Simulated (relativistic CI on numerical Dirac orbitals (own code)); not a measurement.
One change at a time: Og LXXV

Base calculation: Dirac-Coulomb-Breit CI, KLI orbitals optimised for each configuration, model QED (radiative potential, 1s self-energy scaled to tabulated hydrogen-like ionisation energies up to Z = 110 and extrapolated), unscaled Slater integrals.

Configuration list (outside the closed core [Ar] 3d10): 4s²4p⁶4d⁸, 4s²4p⁶4d⁷4f, 4s²4p⁵4d⁹, 4s²4p⁵4d⁸4f, 4s4p⁶4d⁹, 4s²4p⁶4d⁷5s, 4s4p⁶4d⁸4f, 4s²4p⁶4d⁶4f5s, 4s²4p⁶4d⁷5p, 4s²4p⁶4d⁷5d, 4s²4p⁵4d⁸5s, 4s²4p⁶4d⁶5s5p, 4s²4p⁶4d⁷5f, 4s²4p⁶4d⁷6s, 4s²4p⁶4d⁷6p, 4p⁶4d⁹4f, 4s4p⁶4d⁸5s, 4s4p⁶4d⁸5p, 4p⁶4d⁹5p, 4p⁶4d¹⁰, 4p⁵4d¹⁰4f, 4s²4p⁶4d⁶5s², 4s²4p⁶4d⁵4f5s², 4s²4p⁵4d⁶4f5s², 4s4p⁶4d⁶4f5s², 4p⁶4d⁹5s, 4p⁵4d¹⁰5s, 4p⁵4d⁹4f5s, 4p⁶4d⁸5s², 4p⁶4d⁷4f5s², 4p⁵4d⁹5s², 4p⁵4d⁸4f5s². Double excitations out of closed p, d and f shells are left out; levels of such configurations are missing from the list, as are those of other unlisted configurations, and high levels can miss mixing partners.

The lowest level and the first level of each name with at least 55 % of one term (blank where a level has no safe partner in the second run):

| Level | Base (eV) | Shift (eV) |
| --- | --- | --- |
| 4s²4p⁶4d⁸ ³F4 | 0.000 | 0.000 |
| 4s²4p⁶4d⁸ ¹S0 | 24.752 | 0.000 |
| 4s²4p⁶4d⁸ ³F3 | 196.305 | -0.314 |
| 4s²4p⁶4d⁸ ¹G4 | 207.410 | -0.313 |
| 4s²4p⁶4d⁸ ³P1 | 207.582 | -0.313 |
| 4s²4p⁶4d⁸ ³F2 | 398.591 | -0.628 |
| 4s²4p⁶4d⁷4f ³D°1 | 414.391 | +0.403 |
| 4s²4p⁶4d⁸ ³P0 | 417.956 | -0.627 |
| 4s²4p⁶4d⁷4f ³P°0 | 423.115 | +0.399 |
| 4s²4p⁵4d⁹ ³F°4 | 567.418 | +1.723 |
| 4s²4p⁶4d⁷4f ⁵D°0 | 604.004 | +0.097 |

At this charge energies of transitions that change n are usually good to better than 1 %, and those within a shell (Δn = 0) to a few per cent.

(1) One thing was changed in a second run, which moved the levels as shown. Which?
A. QED terms removed
B. one mean potential for all configurations
C. configuration mixing switched off
D. Breit term removed
E. valence Slater integrals scaled by 0.9

Results:

(1) A. QED terms removed. QED shifts follow the density of s (and p1/2) electrons at the nucleus, so configurations move by their count of such electrons; where none moves, the smaller shifts of p3/2 electrons and of j = l + 1/2 against j = l − 1/2 set the pattern.

LS names give the leading component of a level, which can be under half, so a name can repeat, a term be missing and a line seem to break the LS rules.

Run times: of two timed runs behind this, the shorter needed 5.3 s of wall time and the longer 7.2 s, on one thread of Arm Neoverse V2. The hosts were shared with other jobs, which can slow a run.
